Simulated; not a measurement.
Reaction (formal exchange of groups at the Si–Si bond): `CO[SiH](O)[SiH](O)O` + `C=CC` → `C=C[SiH](O)O` + `CO[SiH](C)O`

Isolated molecules relaxed with PBE0-D4/def2-TZVP; ΔE leaves out vibrations. CCSD(T)/CBS adds triple-zeta CCSD(T) − MP2 to the extrapolated MP2 energy (def2 sets, frozen cores). One conformer a species, not always the lowest.

```csv
species,CCSD(T)/CBS(def2) energy (Eh)
`CO[SiH](O)[SiH](O)O`,-921.90476
`C=CC`,-117.74610
`C=C[SiH](O)O`,-519.23191
`CO[SiH](C)O`,-520.44885
```

Problem. Work out ΔE.

Solution. ΔE = (-519.23191) + (-520.44885) − (-921.90476) − (-117.74610) = -0.02990 Eh = -78.5 kJ/mol.

Largest T1 diagnostic among the species: 0.012.

From PBE to PBE0 (25 % exact exchange), in def2-TZVPP and without D4, ΔE moves by −5.8 kJ/mol.

Wall times of runs on species here: PBE0-D4/def2-TZVP vibrational analysis (2 runs), 38 s to 2.1 min each. They ran on 2 to 4 threads of Arm Neoverse V2 (where recorded). Some shared hosts; development build.
